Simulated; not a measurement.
`CO[SiH](F)[SiH3]`. Charge 0, multiplicity 1.

```json
{"atom": "C1", "x (Å)": "-0.684", "y (Å)": "-0.438", "z (Å)": "2.139"}
{"atom": "O2", "x (Å)": "-0.610", "y (Å)": "0.041", "z (Å)": "0.812"}
{"atom": "Si3", "x (Å)": "0.493", "y (Å)": "-0.427", "z (Å)": "-0.292"}
{"atom": "F4", "x (Å)": "0.225", "y (Å)": "-1.943", "z (Å)": "-0.744"}
{"atom": "Si5", "x (Å)": "0.250", "y (Å)": "0.989", "z (Å)": "-2.136"}
{"atom": "H6", "x (Å)": "0.313", "y (Å)": "-0.586", "z (Å)": "2.569"}
{"atom": "H7", "x (Å)": "-1.218", "y (Å)": "0.300", "z (Å)": "2.740"}
{"atom": "H8", "x (Å)": "-1.229", "y (Å)": "-1.385", "z (Å)": "2.176"}
{"atom": "H9", "x (Å)": "1.845", "y (Å)": "-0.445", "z (Å)": "0.333"}
{"atom": "H10", "x (Å)": "0.574", "y (Å)": "2.384", "z (Å)": "-1.733"}
{"atom": "H11", "x (Å)": "1.185", "y (Å)": "0.576", "z (Å)": "-3.217"}
{"atom": "H12", "x (Å)": "-1.144", "y (Å)": "0.935", "z (Å)": "-2.647"}
```

Problem. List the harmonic frequencies (cm⁻¹, unscaled) at PBE0-D4/def2-TZVP. (Estimate.)

Solution. The calculation gave: 74, 83, 95, 113, 160, 251, 325, 422, 507, 536, 774, 805, 834, 883, 901, 936, 938, 1147, 1181, 1217, 1481, 1492, 1501, 2190, 2220, 2230, 2235, 3024, 3096, 3129.

Problem. Is this a minimum?

Solution. Yes, all 30 modes are real.

Problem. Give the ideal-gas thermochemistry at 298.15 K and 1 bar (rigid rotor, harmonic oscillator; point group C1, symmetry number 1).

Solution. Zero-point energy 208.0 kJ/mol; H(298) − E = 233.0 kJ/mol; entropy 382.0 J/(mol·K), of which translation 167.5, rotation 115.7, vibration 98.7; G(298) − E = 119.1 kJ/mol. Modes under 100 cm⁻¹ are hindered rotations or soft bends, so the harmonic entropy is rough.

Problem. Rotational constants (cm⁻¹)?

Solution. 0.159, 0.06039, 0.04743.

Wall-clock times of runs on this molecule (12 atoms): PBE0-D4/def2-TZVP relaxation, 49 s; PBE0-D4/def2-TZVP vibrational analysis, 2.8 min. They ran on 4 threads of Arm Neoverse V1. The hosts were shared, so the times are rough. The program was a development build.
